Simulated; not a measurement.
# Energy profile

The step: SiNH₅ ([NH2][SiH3]) + CH₅N ([CH3][NH2]) → CH₈N₂Si ([CH3][NH][SiH2][NH2]) + H₂; bonds formed: Si1–N7, H2–H6; bonds broken: Si1–H2, H6–N7 (atoms numbered as in the saddle structure below).

```
14
angstrom
Si -1.0389 -0.1060 0.4642
H 0.2389 -1.1775 1.3993
H -1.8606 0.7485 -0.4756
H -1.9730 -1.2123 0.7931
N -0.4854 1.1349 1.4917
H 0.4662 -1.3008 0.2955
N 0.1634 -0.8022 -0.7752
C 1.1960 0.0941 -1.2812
H -0.9009 2.0510 1.4619
H 0.0475 0.9462 2.3225
H -0.2601 -1.3653 -1.5052
H 1.7083 0.5444 -0.4283
H 0.7714 0.8998 -1.8852
H 1.9269 -0.4547 -1.8777
```

Electronic energies by CCSD(T) at an estimated basis limit (MP2 extrapolated from triple and quadruple zeta, plus CCSD(T) − MP2 in triple zeta), on PBE0-D4/def2-TZVP structures; CH10N2Si, singlet; no counterpoise correction. Computed with an electronic-structure code (basis: def2-TZVPP and def2-QZVPP); correlated methods freeze the cores. Extrapolation: Hartree–Fock as exp(−7.88 √X), correlation as X^−2.97.

**Question.** Give the profile in eV, counted from the separated reactants. (To be estimated.)

**Answer.** The calculation gives:
```tsv
point	eV
separated: SiNH5 (linked as [NH2][SiH3]; Si1, H2, H3, H4, N5, H9, H10; singlet) + CH5N (linked as [CH3][NH2]; H6, N7, C8, H11, H12, H13, H14; singlet)	0.000
start structure	-0.157
saddle	1.395
end structure	-0.546
separated: CH8N2Si (linked as [CH3][NH][SiH2][NH2]; Si1, H3, H4, N5, N7, C8, H9, H10, H11, H12, H13, H14; singlet) + H2 (H2, H6; singlet)	-0.506
```

T1 diagnostic: at most 0.011.

For scale, one of the runs: CCSD(T)/def2-TZVPP, 275 basis functions, launched by `dft run in.yaml --threads 8 --pin off --events-out ev --progress --plain --max-ram 19148MiB`. Hardware: 8 CPU threads of an Arm Neoverse V1, shared host. Wall time 99 s; peak host memory 7.6 GiB.
